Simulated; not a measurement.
One geometry of FeC₅O₅⁻, that is Fe(CO)5 with one electron more, several levels of theory.

```yaml
crystal:
  periodic: [false, false, false]
  atoms:
    - {symbol: Fe, position_ang: [-0.165835, -0.002492, 0.151533]}
    - {symbol: C, position_ang: [0.218975, -0.011117, 1.887173]}
    - {symbol: O, position_ang: [0.563180, -0.017260, 2.997898]}
    - {symbol: C, position_ang: [0.574293, 0.009022, -1.521587]}
    - {symbol: O, position_ang: [0.697357, 0.013892, -2.719807]}
    - {symbol: C, position_ang: [1.598664, 0.017300, -0.370156]}
    - {symbol: O, position_ang: [2.805221, 0.028367, -0.343288]}
    - {symbol: C, position_ang: [-1.238855, 1.397522, 0.044909]}
    - {symbol: O, position_ang: [-1.928124, 2.330317, -0.062776]}
    - {symbol: C, position_ang: [-1.223368, -1.413036, 0.027620]}
    - {symbol: O, position_ang: [-1.901516, -2.352516, -0.091519]}
basis:
  gaussian: {orbitals: def2-TZVPD, initial_orbitals: start.molden}
total_charge: -1
magnetization: {spin_polarized: true, initial_magnetization: 1}
hamiltonian: {xc: pbe, dispersion: d4}
scf: {omitted_lower_state_checks: [starts]}
output: {orbitals: {seedname: orbitals}}
```

The file start.molden holds the orbitals of an earlier run on this structure, at another level or in another basis.

```sh
$ dft run in.yaml --threads 4 --pin off --events-out ev --progress --plain --max-ram 8704MiB
```

It prints (some lines left out):

```
Functional definition: PBE
  name "PBE"
  cite "Perdew, Burke & Ernzerhof, Phys. Rev. Lett. 77, 3865 (1996) doi:10.1103/PhysRevLett.77.3865"
  parent pbe
  parameter kappa = 0.804
  parameter beta = 0.06672455060314922
  exchange = pbe_x(kappa = kappa, mu = beta*pi^2/3)
  correlation = pbe_c(beta = beta)
these checks for a lower state are left out or cut short: starts
2252 factors; their error is unknown
mean field evaluation 1: about -49795.7114 eV, gradient 1.2e1 eV
mean field evaluation 2: about -49796.1150 eV, gradient 5.4e-1 eV
mean field evaluation 4: about -49796.1020 eV, gradient 2.3e-1 eV
mean field evaluation 8: about -49796.1021 eV, gradient 2.1e-5 eV
mean field -49796.10213385 eV, -1829.9730004086 hartree, gradient 2.1e-5 eV, S^2 0.753317; 0 other end points of the search recorded, 0 dependent functions left out
reference -49796.10222155 eV, -1829.9730036316 hartree; 49, 48 occupied and 384, 385 virtual orbitals, 2252 factors
Total energy: -49796.53245074 eV, -1829.9888142626 hartree
Checks for a lower state left out: starts
```

It took 9.5 s on 4 threads of Intel Xeon 6975P-C on a shared host, peak host memory 1.2 GiB.

As the first input, with `hamiltonian: {xc: pbe0, dispersion: d4}` (abridged; 1.9 min):

```
Functional definition: PBE0
mean field -49792.85615605 eV, -1829.8537129247 hartree, gradient 2.4e-5 eV, S^2 0.767135
Total energy: -49793.22734002 eV, -1829.8673536841 hartree
Checks for a lower state left out: starts
```

Geometry: r2SCAN-D4/def2-SVPD.
